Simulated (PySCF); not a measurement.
The numbers below are computed, except where a source is named.
CH8NSi2

The system: CH8NSi2, a small molecule (built as: C site whose three back bonds go to SiH3, NHSiH3, H); neutral, doublet. The structure, one conformer, was relaxed in the gas phase by PBE0-D3(BJ)/def2-SVP. No frequency run checks that it is a minimum.

SMILES: [SiH3][CH]N[SiH3]

Coordinates in Å:
```
C1      0.513   -0.470   -0.025
Si2     2.284   -0.048    0.267
N3     -0.522    0.444    0.008
Si4    -2.217    0.066   -0.225
H5      0.204   -1.512   -0.168
H6      2.622    0.223    1.708
H7      3.134   -1.184   -0.201
H8      2.647    1.203   -0.480
H9     -0.258    1.418    0.114
H10    -2.960    1.342   -0.015
H11    -2.487   -0.463   -1.597
H12    -2.655   -0.970    0.759
```

EPR values by unrestricted B3LYP, IGLO-III on C N Si, pcH-1 on H.

Predict g and the largest hyperfine couplings. Where does the spin sit?

g = 2.0021, 2.0030, 2.0035. The spin sits on C1 (80 %, bonded to 1 N + 1 Si + 1 H) by Mulliken populations.
```csv
atom,isotope,isotropic (MHz),"dipolar, principal values (MHz)"
C1,13C,55.9,"-59.6, -59.2, 118.7"
H6,1H,76.9,"-2.9, -1.7, 4.6"
H5,1H,-47.0,"-28.7, 0.1, 28.6"
Si2,29Si,41.5,"-2.7, -0.4, 3.1"
H8,1H,32.6,"-2.8, -2.3, 5.1"
H9,1H,-15.2,"-12.4, -4.2, 16.6"
```

How do the isotropic couplings move with BHandHLYP?

C1 55.9 to 81.6 MHz, H6 76.9 to 73.9 MHz, H5 -47.0 to -58.7 MHz, Si2 41.5 to 54.2 MHz.

Cost: of two timed runs behind this (inputs of 12 atoms), the shorter took 33 s of wall time and the longer 36 s, on one thread of Arm Neoverse V1. The hosts were shared, so the times are rough.
